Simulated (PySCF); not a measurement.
C5H5Cl, SMILES C=C(Cl)C#CC.

Coordinates come from a PBE-D3(BJ)/def2-SVP optimisation. The structure was generated by enumeration, and PubChem lists no compound with its InChIKey, so it may never have been made.

Two levels are set side by side: TDA-PBE/def2-SVPD (PySCF) and TDA-CAM-B3LYP/def2-SVPD (PySCF). Vertical, same geometry. The lowest singlet is HOMO−1→LUMO 99 % with PBE and HOMO−1→LUMO 90 % with the other functional; states are paired by order. Differences are taken from unrounded values.

```tsv
quantity	TDA-CAM-B3LYP
lowest singlet excitation (eV)	5.19
lowest triplet excitation (TDA) (eV)	3.15
first bright state (f over 0.05) (eV)	5.51
its oscillator strength	0.23
```

Question: What does TDA-PBE give, and how far is it from TDA-CAM-B3LYP? (Estimate from the structure and the level; the computed values follow.)

Answer: 
```csv
quantity,TDA-PBE,TDA-PBE minus TDA-CAM-B3LYP
lowest singlet excitation (eV),4.59,-0.60
lowest triplet excitation (TDA) (eV),3.10,-0.04
first bright state (f over 0.05) (eV),5.19,-0.32
its oscillator strength,0.14,-0.09
```

Functionals without exact exchange tend to place singlet excitations lower, as here. Differences between two approximate levels are no errors against the true value.

Rough cost on one machine, each run with all the roots and properties that it gave: TDA-CAM-B3LYP against TDA-PBE about 4 times.
